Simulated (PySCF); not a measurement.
The aim was a calculation of H₂Zn, charge +1, doublet, at a GFN2-xTB geometry (such geometries of metal compounds can be far from the true shape) (a state made from the parent by changing its charge; the spin is typed, not shown lowest) with PBE0/6-31G*, TDA (PySCF).

Input for PySCF:
```python
from pyscf import gto, scf, dft, tdscf

mol = gto.M(
    atom='''
Zn    0.00000000    0.00000000    0.00000000
H    -0.00000000   -0.00000000   -1.56522346
H     0.00000000    0.00000000    1.56522346
''',
    basis='6-31g*',
    charge=1,
    spin=1,
    verbose=4,
)

mf = dft.UKS(mol)
mf.xc = 'pbe0'
mf.kernel()
td = mf.TDA()
td.nstate = 5
td.kernel()
td.analyze()
```

Output, abridged:

```
PySCF version 2.14.0

[INPUT] verbose = 4
[INPUT] num. atoms = 3
[INPUT] num. electrons = 31
[INPUT] charge = 1
[INPUT] spin (= nelec alpha-beta = 2S) = 1
[INPUT] symmetry False subgroup None
[INPUT] Mole.unit = angstrom
[INPUT] Symbol           X                Y                Z      unit          X                Y                Z       unit  Magmom
[INPUT]  1 Zn     0.000000000000   0.000000000000   0.000000000000 AA    0.000000000000   0.000000000000   0.000000000000 Bohr   0.0
[INPUT]  2 H      0.000000000000   0.000000000000  -1.565223460000 AA    0.000000000000   0.000000000000  -2.957843663144 Bohr   0.0
[INPUT]  3 H      0.000000000000   0.000000000000   1.565223460000 AA    0.000000000000   0.000000000000   2.957843663144 Bohr   0.0

nuclear repulsion = 20.4540898337034
number of shells = 16
number of NR pGTOs = 105
number of NR cGTOs = 38
basis = 6-31g*
ecp = {}

******** <class 'pyscf.dft.uks.UKS'> ********
method = UKS
initial guess = minao
damping factor = 0
level_shift factor = 0
DIIS = <class 'pyscf.scf.diis.CDIIS'>
diis_start_cycle = 1
diis_space = 8
diis_damp = 0
SCF conv_tol = 1e-09
SCF conv_tol_grad = None
SCF max_cycles = 50
direct_scf = True
direct_scf_tol = 1e-13
number electrons alpha = 16  beta = 15
XC library pyscf.dft.libxc version 7.1.2
    S. Lehtola, C. Steigemann, M. J. T. Oliveira, and M. A. L. Marques,  SoftwareX 7, 1–5 (2018)
XC functionals = pbe0
    C. Adamo and V. Barone,  J. Chem. Phys. 110, 6158 (1999)
    M. Ernzerhof and G. E. Scuseria,  J. Chem. Phys. 110, 5029 (1999)
radial grids:
    Treutler-Ahlrichs [JCP 102, 346 (1995); DOI:10.1063/1.469408] (M4) radial grids

becke partition: Becke, JCP 88, 2547 (1988); DOI:10.1063/1.454033
pruning grids: <function nwchem_prune>
grids dens level: 3
symmetrized grids: False
atomic radii adjust function: <function treutler_atomic_radii_adjust>
small_rho_cutoff = 0
Set gradient conv threshold to 3.16228e-05
tot grids = 40256
init E= -1779.45092202397

cycle= 1 E= -1779.55516528332  delta_E= -0.104  |g|= 0.119  |ddm|= 0.85
cycle= 2 E= -1779.57053848888  delta_E= -0.0154  |g|= 0.108  |ddm|= 0.346
cycle= 3 E= -1779.57291350256  delta_E= -0.00238  |g|= 0.0271  |ddm|= 0.0514
cycle= 4 E= -1779.57328330799  delta_E= -0.00037  |g|= 0.00414  |ddm|= 0.0299
cycle= 5 E= -1779.57332618409  delta_E= -4.29e-05  |g|= 0.000672  |ddm|= 0.0156
cycle= 6 E= -1779.57332719776  delta_E= -1.01e-06  |g|= 0.000201  |ddm|= 0.00285
cycle= 7 E= -1779.5733272174  delta_E= -1.96e-08  |g|= 1.48e-05  |ddm|= 0.000335
cycle= 8 E= -1779.57332721761  delta_E= -2.04e-10  |g|= 1.38e-06  |ddm|= 3.13e-05
Extra cycle  E= -1779.57332721761  delta_E= -2.05e-12  |g|= 1.14e-06  |ddm|= 2.53e-06
converged SCF energy = -1779.57332721761  <S^2> = 0.77882409  2S+1 = 2.0286193
<class 'pyscf.tdscf.uks.TDA'> does not have attributes  nstate

******** <class 'pyscf.tdscf.uks.TDA'> for <class 'pyscf.dft.uks.UKS'> ********
nstates = 3
deg_eia_thresh = 1.000e-03
wfnsym = None
conv_tol = 1e-05
eigh lindep = 1e-12
eigh level_shift = 0
eigh max_cycle = 100

Excitation energies (eV)
[2.22215639 5.51999393 5.51999431]

** Excitation energies and oscillator strengths **
Excited State   1:      2.22216 eV    557.95 nm  f=0.1187
      16a ->   19a      0.20086
      10b ->   16b      0.14948
      15b ->   16b      0.96478
Excited State   2:      5.51999 eV    224.61 nm  f=0.0000
      14b ->   16b     -0.99893
Excited State   3:      5.51999 eV    224.61 nm  f=0.0000
      13b ->   16b      0.99893

** Transition electric dipole moments (AU) **
state          X           Y           Z        Dip. S.      Osc.
  1         0.0000     -0.0000     -1.4765      2.1799      0.1187
  2        -0.0000      0.0000      0.0000      0.0000      0.0000
  3        -0.0000      0.0000      0.0000      0.0000      0.0000

** Transition velocity dipole moments (imaginary part, AU) **
state          X           Y           Z        Dip. S.      Osc.
  1         0.0000     -0.0000      0.0878      0.0077      0.0630
  2        -0.0000      0.0000      0.0000      0.0000      0.0000
  3        -0.0000      0.0000     -0.0000      0.0000      0.0000

** Transition magnetic dipole moments (imaginary part, AU) **
state          X           Y           Z
  1        -0.0000     -0.0000     -0.0000
  2         0.0000      0.0000      0.0000
  3        -0.0000      0.0000      0.0000
```

Q: Why isn't this the intended calculation, and what should change?

A: td.nstate is no attribute, so the default of three states ran. The run ends without an error and gives excitation energies of 2.22, 5.52, 5.52 eV, where the correct input gives 2.22, 5.52, 5.52, 5.53, 5.53 eV. Mend: td.nstates.
```diff
 td = mf.TDA()
-td.nstate = 5
+td.nstates = 5
 td.kernel()
```
